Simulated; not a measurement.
Reaction (redistribution): `C[N](C)[Zn][O][SiH3]` + `[SiH3][O][Sn][Cl]` → `[SiH3][O][Zn][O][SiH3]` + `C[N](C)[Sn][Cl]`

Computed with an electronic-structure code on PBE0-D4/def2-TZVP structures; ΔE is electronic, products minus reactants. CCSD(T)/CBS adds triple-zeta CCSD(T) − MP2 to the extrapolated MP2 energy (def2 sets, frozen cores). DFT in def2-TZVPP. B3LYP here is the variant with VWN-RPA as its local correlation; programs differ in this. def2 core potentials past Kr. For Sn outer-core shells are correlated without core-valence functions, which leaves a few kJ/mol of doubt a bond. Scalar relativity is left out up to krypton. One conformer a species, not always the lowest.

| level | ΔE (kJ/mol) |
| --- | --- |
| B3LYP-D4 | -12.5 |
| ωB97X-V | -10.6 |
| PBE | -11.6 |
| B3LYP | -11.1 |
| r2SCAN0 | -15.7 |
| BHLYP | -12.7 |
| CAM-B3LYP | -10.1 |
| HF/def2-QZVPP | -15.6 |

(1) What does CCSD(T)/CBS give? (An estimate is asked.)

Largest T1 diagnostic among the species: 0.017.

## Answers

(1) The calculation gave: -21.3 kJ/mol. The listed levels differ from it by 8.8, 10.7, 9.7, 10.2, 5.6, 8.6, 11.2, 5.7 kJ/mol.

From BLYP to BHLYP (50 % exact exchange), in def2-TZVPP and without D4, ΔE moves by −3.3 kJ/mol. Leaving LDA and LC-ωPBE aside and taking each functional with its dispersion term where it has one, the values, not all of them listed here, spread over 8.6 kJ/mol, from PBE-QIDH to ωB97M-V. LDA lies −4.2 kJ/mol from PBE without D4. In def2-TZVPP, CCSD(T) changes the Hartree–Fock value by −7.0 kJ/mol (the triples alone add −2.0 kJ/mol) and MP2 changes it by −8.0 kJ/mol.

CCSD(T)/CBS has its own doubt, a few kJ/mol and more with outer-core shells, so smaller differences from it don't rank the levels.

Wall times of runs on species here (7 to 15 atoms): LC-wPBE/def2-TZVPP single point (3 runs), 2.8 to 9 s each on 2 to 4 threads, plus one NVIDIA H100 GPU for 2 of the runs; CCSD(T)/def2-TZVPP single point (2 runs), 2.9 to 4.6 min each on 2 to 4 threads. They ran on AMD EPYC 7R13 or Arm Neoverse V2 (where recorded). Some hosts and some GPUs were shared, so the times are rough. The program was a development build.
